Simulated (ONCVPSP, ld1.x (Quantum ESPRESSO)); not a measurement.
# Pseudopotentials across the periodic table

Generated with ld1.x 7.5 (TM, RRKJ, ultrasoft, PAW), atompaw 4.2 or ONCVPSP 4.0.1. The cutoff is in Ry: for ld1.x and atompaw files where the sum of valence levels is converged to 10 mRy in a Bessel basis, for ONCV files where the hardest occupied wave has 1 mHa per electron of residual kinetic energy. The error is the largest all-electron minus pseudo excitation energy over each file’s own four to seven test configurations (ionisations up to +4, promotions, holes and added fractions of an electron), all of which were solved. The labels leave out finer settings (local radius, basis sizes, second energies), which also bear on the numbers. Spin-polarised tests are not counted. The rows are a selection from randomly drawn settings: files with unsolved tests, undetermined cutoffs or missed reference levels are left out.

A true bound ghost makes a file unfit for plane-wave use even where its test errors are small: the radial tests pick states by their node count and pass the ghost by.

```tsv
element	potential	cutoff (Ry)	largest error (meV)	bound ghosts
Zn	ONCV, LDA (Perdew-Wang 92), scalar-relativistic, rc 1.35/1.10/1.15 (spd), local smoothed, core correction no, reference 3s2 3p6 3d10 4s2, qcut 8.1/14/11.4, projectors 2/1/2	118	+27	none
Tc	ONCV, PBE, scalar-relativistic, rc 1.70/1.35/1.60 (spd), local smoothed, core correction yes, reference 4s2 4p6 4d5 5s2, qcut 8.3/5.3/6.3, projectors 2/2/2	45	-47	none
Ce	ONCV, PBEsol, scalar-relativistic, rc 2.70/2.50/4.00 (spd), local smoothed, core correction yes, reference 5s2 5p6 5d2 6s1, qcut 5.5/5.8/3.7, projectors 2/2/2	18	+11	none
Pr	ONCV, PBEsol, scalar-relativistic, rc 2.50/2.60/3.85 (spd), local smoothed, core correction yes, reference 5s2 5p6 5d1 6s2, qcut 5.9/5/3.9, projectors 2/1/3	20	-23	none
Sm	ONCV, PBEsol, fully relativistic, rc 2.25/1.75/2.55 (spd), local smoothed, core correction yes, reference 5s2 5p6 5d1 6s1.5, qcut 6.5/3.7/4.4, projectors 2/3/2	59	-14	none
Os	ONCV, BLYP, fully relativistic, rc 2.30/2.50/2.20 (spd), local smoothed, core correction yes, reference 5d6 6s2, qcut 2.4/2.7/8.3, projectors 1/2/2	35	+106	s
At	TM, LDA (PZ), scalar-relativistic, rc 1.85/1.85/1.65 (spd), local smoothed, core correction no, reference 6s2 6p5	35	+18	s, d, p
```

(1) Fill in the row for Ga: ONCV, LDA (Perdew-Zunger), fully relativistic, rc 1.95/2.10 (sp), local smoothed, core correction yes, reference 4s1.75 4p1.25, qcut 3.7/3.2, projectors 3/2.

(2) Fill in the row for Fe: ONCV, PBE, scalar-relativistic, rc 1.60/1.15/1.65 (spd), local smoothed, core correction yes, reference 3s2 3p6 3d6 4s1.5, qcut 6.6/14.5/8, projectors 2/2/2.

(3) Fill in the row for Tm: TM, PBE, fully relativistic, rc 2.60/3.40/1.85 (spd), local smoothed, core correction no, reference 5d1 6s2 6p0.

Answers

(1) cutoff 15 Ry, largest error -153 meV, bound ghosts: none.

(2) cutoff 69 Ry, largest error +542 meV, bound ghosts: none.

(3) cutoff 18 Ry, largest error +203 meV, bound ghosts: s, p3/2, p1/2.

Time and hardware: 10 timed runs behind this took 2.2 to 10 s of wall time each (median 5 s), on one thread (processor not recorded).
